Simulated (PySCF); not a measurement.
NICS in isomers of C9H7N.

NICS = −σ at a ghost point: NICS(0) at the centroid of the ring atoms, NICS(1) 1 Å to either side along the normal of their mean plane, zz for the tensor component along that normal. Level: GIAO PBE0/pcSseg-1 (PySCF, non-relativistic, gas phase) on the GFN2-xTB geometries, one conformer each. Atom numbers follow the mapped SMILES.

Question: Order these rings by mean NICS(1)zz, lowest (most negative) first (ppm).
A. ring C3–C4–C5–C6–C9–C10 in `[CH2:1]=[CH:2][c:3]1[cH:4][cH:5][c:6]([C:7]#[N:8])[cH:9][cH:10]1`
B. ring C5–C6–C7–C8–C9–C10 in `[N:1]#[C:2][C:3]#[C:4][C:5]1=[CH:6][CH2:7][CH:8]=[CH:9][CH2:10]1`
C. ring C5–C6–C7–C8–C9–C10 in `[N:1]#[C:2]/[CH:3]=[CH:4]\[c:5]1[cH:6][cH:7][cH:8][cH:9][cH:10]1`
D. ring N6–C7–C8–C9–C10 in `[CH:1]#[C:2][C:3]#[C:4][CH2:5][n:6]1[cH:7][cH:8][cH:9][cH:10]1`

Answer: D (-29.2), C (-27.2), A (-25.6), B (3.3).

| SMILES | ring | NICS(0) | NICS(1) | NICS(1)zz | HOMA | rms pucker (Å) | ring atoms with four or more neighbours |
| --- | --- | --- | --- | --- | --- | --- | --- |
| C#CC#CCn1cccc1 | 5-membered ring with N; formal bonds all aromatic | -13.8 | -10.8 | -29.2 | 0.91 | 0.00 | 0 |
| N#C/C=C\c1ccccc1 | 6-membered carbocycle; formal bonds all aromatic | -7.9 | -10.9 | -27.2 | 0.99 | 0.00 | 0 |
| C=Cc1ccc(C#N)cc1 | 6-membered carbocycle; formal bonds all aromatic | -8.0 | -10.7 | -25.6 | 0.98 | 0.00 | 0 |
| N#CC#CC1=CCC=CC1 | 6-membered carbocycle; formal bonds 2 double, 4 single | 1.9 | -0.8 | 3.3 | – | 0.00 | 2 |

NICS(0) gives another order. The isotropic NICS(1) gives another order. HOMA uses Krygowski's 1993 parameters; it is left out where a ring has a four-coordinate atom, a triple bond, no multiple bond or a kind of bond without parameters. NICS(1) and NICS(1)zz are means over the two faces.

Time and hardware: 4 timed runs behind this (PBE0/pcSseg-1 NMR shielding; inputs of 17 atoms) needed 29 to 78 s of wall time each, on one thread of Arm Neoverse N1 or Arm Neoverse V1 (where recorded). Some machines were shared with other jobs.
